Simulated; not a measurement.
Reactions of `C=CC(C)Cl`.

Gas-phase electronic energies from the program, PBE0-D4/def2-TZVP geometries. CCSD(T)/CBS adds triple-zeta CCSD(T) − MP2 to the extrapolated MP2 energy (def2 sets, frozen cores). This one scheme is used for every species. Functionals use def2-TZVPP. B3LYP here is the variant with VWN-RPA as its local correlation; programs differ in this. For Ge, Se outer-core shells are correlated without core-valence functions, which leaves a few kJ/mol of doubt a bond. Scalar relativity is left out up to krypton. One conformer a species, not always the lowest.

| reaction | ωB97M-V (eV) | PBE-D4 (eV) | B3LYP-D4 (eV) |
| --- | --- | --- | --- |
| `C=CC(C)Cl` + CH₃OH → `C=CC(Cl)OC` + CH₄ | 0.06 | 0.01 | 0.01 |
| `C=CC(C)Cl` + `N[BH][GeH3]` → `CN[BH][GeH3]` + `C=CCCl` | 0.46 | 0.41 | 0.41 |
| `C=CC(C)Cl` + `CC[SeH]` → `C=C[Se]CC` + `CCCl` | 0.08 | -0.01 | 0.03 |
| `C=CC(C)Cl` + HCl → `C=CCl` + `CCCl` | 0.31 | 0.25 | 0.29 |

Q: Give the CCSD(T)/CBS values in the same order. (Estimate.)

A: the program gave: 0.13, 0.45, 0.06, 0.36 eV.

Largest T1 diagnostic: 0.013, for `CN[BH][GeH3]`.

Wall-clock times of runs on species here: PBE0-D4/def2-TZVP vibrational analysis (9 runs), 1.5 s to 2.8 min each. They ran on 2 to 4 threads of various AMD EPYC, Arm Neoverse and Intel Xeon processors (where recorded). Some shared hosts; development build.
